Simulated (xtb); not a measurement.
xtb input (GFN2-xTB):

```bash
xtb mol.xyz --gfn 2 --ohess tight --chrg -1 --uhf 1
```
mol.xyz:
```
3

Ga    -1.83122331    -0.06169081    -0.00886076
O     -0.01216831    -0.02210324     0.02918275
Ga     1.79781786     0.07899928    -0.05412589
```

Output:

```
           -------------------------------------------------
          |                Calculation Setup                |
           -------------------------------------------------

           -------------------------------------------------
          |                 G F N 2 - x T B                 |
           -------------------------------------------------

        Reference                      10.1021/acs.jctc.8b01176
      * Hamiltonian:
        H0-scaling (s, p, d)           1.850000    2.230000    2.230000
        zeta-weighting                 0.500000
      * Dispersion:
        s8                             2.700000
        a1                             0.520000
        a2                             5.000000
        s9                             5.000000
      * Repulsion:
        kExp                           1.500000    1.000000
        rExp                           1.000000
      * Coulomb:
        alpha                          2.000000
        third order                    shell-resolved
        anisotropic                    true
        a3                             3.000000
        a5                             4.000000
        cn-shift                       1.200000
        cn-exp                         4.000000
        max-rad                        5.000000

          ...................................................
          :                      SETUP                      :
          :.................................................:
          :  # basis functions                  24          :
          :  # atomic orbitals                  22          :
          :  # shells                            8          :
          :  # electrons                        13          :
          :  max. iterations                   250          :
          :  Hamiltonian                  GFN2-xTB          :
          :  restarted?                      false          :
          :  GBSA solvation                  false          :
          :  PC potential                    false          :
          :  electronic temp.          300.0000000     K    :
          :  accuracy                    1.0000000          :
          :  -> integral cutoff          0.2500000E+02      :
          :  -> integral neglect         0.1000000E-07      :
          :  -> SCF convergence          0.1000000E-05 Eh   :
          :  -> wf. convergence          0.1000000E-03 e    :
          :  Broyden damping             0.4000000          :
          :  net charge                         -1          :
          :  unpaired electrons                  1          :
          ...................................................

 iter      E             dE          RMSdq      gap      omega  full diag
   1     -6.6492316 -0.664923E+01  0.717E+00    0.00       0.0  T
   2     -6.6496963 -0.464725E-03  0.489E+00    0.00       1.0  T
   3     -6.6497244 -0.280668E-04  0.157E+00    0.00       1.0  T
   4     -6.6491850  0.539384E-03  0.895E-01    0.00       1.0  T
   5     -6.6498217 -0.636712E-03  0.254E-01    0.00       1.0  T
   6     -6.6498454 -0.236835E-04  0.205E-01    0.00       1.0  T
[...]
molecular quadrupole (traceless):
                xx          xy          yy          xz          yz          zz
 q only:       -5.668      -0.330       2.829       0.105       0.004       2.839
  q+dip:       -7.433      -0.433       3.709       0.138       0.005       3.724
   full:       -8.979      -0.523       4.481       0.167       0.006       4.498

           -------------------------------------------------
          |                Geometry Summary                 |
           -------------------------------------------------

      molecular mass/u    :      155.4455371
   center of mass at/Å    :       -0.0155305      -0.0015138      -0.0114551
  moments of inertia/u·Å² :        0.1246590E-04   0.4667747E+03   0.4667747E+03
rotational constants/cm⁻¹ :        0.1352300E+07   0.3611513E-01   0.3611513E-01

 * 2 selected distances

     #   Z          #   Z                                           value/Å
     1  31 Ga       2   8 O                                       1.8310226 (max)
     2   8 O        3  31 Ga                                      1.8281296 (min)

 * 1 distinct bonds (by element types)

   Z      Z             #   av. dist./Å        max./Å        min./Å
   8 O   31 Ga          2     1.8295761     1.8310226     1.8281296

           -------------------------------------------------
          |               Frequency Printout                |
           -------------------------------------------------
 vibrational frequencies (cm⁻¹)
eigval :        0.00     0.00     0.00     0.00     0.00   166.40
eigval :      166.40   212.81   384.71
 reduced masses (amu)
   1: 69.72   2: 69.72   3: 64.20   4: 64.19   5: 64.19   6: 21.53   7: 21.53   8: 69.72
   9: 21.53
 IR intensities (km·mol⁻¹)
   1:  0.00   2:  0.00   3:  6.35   4:  6.27   5:  6.27   6: 17.25   7: 17.26   8:  0.02
   9:425.67
 Raman intensities (Ä⁴*amu⁻¹)
   1:  0.00   2:  0.00   3:  0.00   4:  0.00   5:  0.00   6:  0.00   7:  0.00   8:  0.00
   9:  0.00
 output can be read by thermo (or use thermo option).
 writing <g98.out> molden fake output.
 recommended (thermochemical) frequency scaling factor: 1.0
           -------------------------------------------------
          |             Thermodynamic Functions             |
           -------------------------------------------------

din symmetry found (for desy threshold:  0.10E+00) used in thermo

          ...................................................
          :                      SETUP                      :
          :.................................................:
          :  # frequencies                           4      :
          :  # imaginary freq.                       0      :
          :  linear?                              true      :
          :  only rotor calc.                    false      :
          :  symmetry                              din      :
          :  rotational number                       2      :
          :  scaling factor                  1.0000000      :
          :  rotor cutoff                   50.0000000 cm⁻¹ :
          :  imag. cutoff                  -20.0000000 cm⁻¹ :
          :.................................................:

    mode    ω/cm⁻¹     T·S(HO)/kcal·mol⁻¹    T·S(FR)/kcal·mol⁻¹   T·S(vib)
   ------------------------------------------------------------------------
       1    166.40    -0.73815 ( 99.19%)    -0.70026 (  0.81%)    -0.73784
       2    166.40    -0.73815 ( 99.19%)    -0.70026 (  0.81%)    -0.73784
Note: The following floating-point exceptions are signalling: IEEE_DENORMAL
normal termination of xtb
       3    212.81    -0.60211 ( 99.70%)    -0.62741 (  0.30%)    -0.60218
   ------------------------------------------------------------------------

   temp. (K)  partition function   enthalpy   heat capacity  entropy
                                   cal/mol     cal/K/mol   cal/K/mol   J/K/mol
 298.15  VIB   6.06                 1315.335      7.075      7.990
         ROT  0.287E+04              592.502      1.987     17.809
         INT  0.174E+05             1907.836      9.062     25.799
         TR   0.188E+28             1481.254      4.968     41.014
         TOT                        3389.0902    14.0303    66.8137   279.5485

       T/K    H(0)-H(T)+PV         H(T)/Eh          T*S/Eh         G(T)/Eh
   ------------------------------------------------------------------------
    298.15    0.540086E-02    0.752026E-02    0.317453E-01   -0.242251E-01
   ------------------------------------------------------------------------

         :::::::::::::::::::::::::::::::::::::::::::::::::::::
         ::                  THERMODYNAMIC                  ::
         :::::::::::::::::::::::::::::::::::::::::::::::::::::
         :: total free energy          -6.669141058098 Eh   ::
         ::.................................................::
         :: total energy               -6.644915978010 Eh   ::
         :: zero point energy           0.002119401433 Eh   ::
         :: G(RRHO) w/o ZPVE           -0.026344481522 Eh   ::
         :: G(RRHO) contrib.           -0.024225080088 Eh   ::
         :::::::::::::::::::::::::::::::::::::::::::::::::::::

optimized geometry written to: xtbopt.xyz

           -------------------------------------------------
          | TOTAL ENERGY               -6.644915978010 Eh   |
          | TOTAL ENTHALPY             -6.637395717610 Eh   |
          | TOTAL FREE ENERGY          -6.669141058098 Eh   |
          | GRADIENT NORM               0.000335113703 Eh/α |
          | HOMO-LUMO GAP               0.000000474822 eV   |
           -------------------------------------------------

------------------------------------------------------------------------
------------------------------------------------------------------------
 total:
 SCF:
 ANC optimizer:
 analytical hessian:
```
